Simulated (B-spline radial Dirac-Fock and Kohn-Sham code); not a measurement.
## Binding energies of S²⁺

System: S²⁺ in the configuration [Ne] 3s2 3p2, inside a Watson sphere of charge -2 and radius 2.7 Å (a model of the Madelung potential; inside it an electron's potential energy is raised by 10.7 eV); nuclear rms radius 3.2611 fm (A = 32).

The run's input, task.json:

```json
{"items": [{
  "Z": 16,
  "q": 2,
  "cfg": [[1, 0, 2], [2, 0, 2], [2, 1, 6], [3, 0, 2], [3, 1, 2]],
  "A": 32,
  "rrms": 3.2611,
  "watson": [-2, 2.7],
  "do": ["binding"]
}]}
```

Launch: `python xray_run.py task.json out`

The computed values come from a radial finite-basis atomic code: Dirac-Fock energy differences between relaxed states, corrected for Breit and QED terms. No correlation. Energies are counted from the vacuum level.

All terms are in eV, carry their sign (relaxation lowers the binding energy) and add up to the binding energy; ⟨r⟩ is the mean radius of the orbital in the initial state.

```
subshell  −ε (Koopmans)  relaxation  Gaunt  retardation  self-energy  vacuum polarisation  binding energy  ⟨r⟩ (bohr)
       K         2528.1      -26.43  -1.66         0.07        -0.71                 0.05          2499.4       0.097
      L1          261.6       -6.00  -0.07         0.00        -0.06                 0.00           255.5       0.473
      L2          197.8       -7.10  -0.13         0.01         0.01                 0.00           190.6       0.439
      L3          196.5       -6.99  -0.08         0.01         0.01                 0.00           189.5       0.441
      M1          34.66       -0.58  -0.01         0.00        -0.01                 0.00           34.07       1.592
    M2,3          23.07       -0.43  -0.01         0.00         0.00                 0.00           22.63       1.778
```

For the deepest level, K (1s), the Breit terms make up -0.063 % of the binding energy, QED -0.027 % and orbital relaxation -1.057 %.

Spin-orbit splittings: 2p 1.16 eV.
